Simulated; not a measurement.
Sb2+, configuration [Kr] 4d10 5s2 5p1 (the NIST ground configuration). Calculated with a radial shooting solver on a logarithmic mesh with Libxc functionals: Dirac Kohn-Sham, SOGGA, spin-unpolarised, spherical densities, finite nucleus; open shells fill j = l - 1/2 first; Fermi nuclear charge, rms radius 4.6802 fm.

Normalised radial functions P(r) = r R(r) (large component), r in bohr:

```
   r/bohr * 4s1/2, o 4p3/2, + 5p3/2 (the largest magnitude, 1.32, reaches the edge; | marks zero, & curves that meet)
  0.00288                             &  *
 0.004543                             &   *
 0.007168                             +o   *
   0.0114                             +o    *
  0.01799                             |+ o  *
  0.02838                             | +* o
  0.04478                          *  |  +    o
  0.07121                   *         |  +     o
   0.1124                      *      |+ o
   0.1773                    o     +  |       *
   0.2819                o        +   |             *
   0.4448                     *       | +   o
   0.7018  *                          |      +                 o
    1.107             *             + |                 o
    1.761                +         *  |   o
    2.779                +            &
    4.384                        +    &
    6.972                             &
       11                             &
```

4s1/2: eigenvalue -166.69 eV, 3 radial nodes at r = 0.0355, 0.142, 0.392 bohr, <r> = 0.791 bohr, 90 % of the charge inside 1.14 bohr. 4p3/2: eigenvalue -117.11 eV, 2 radial nodes at r = 0.128, 0.399 bohr, <r> = 0.862 bohr, 90 % of the charge inside 1.27 bohr. 5p3/2 (empty): eigenvalue -19.626 eV, 3 radial nodes at r = 0.127, 0.387, 1.05 bohr, <r> = 2.52 bohr, 90 % of the charge inside 3.69 bohr.

Time and hardware: the calculation behind this took 0.2 s on one thread (processor not recorded).
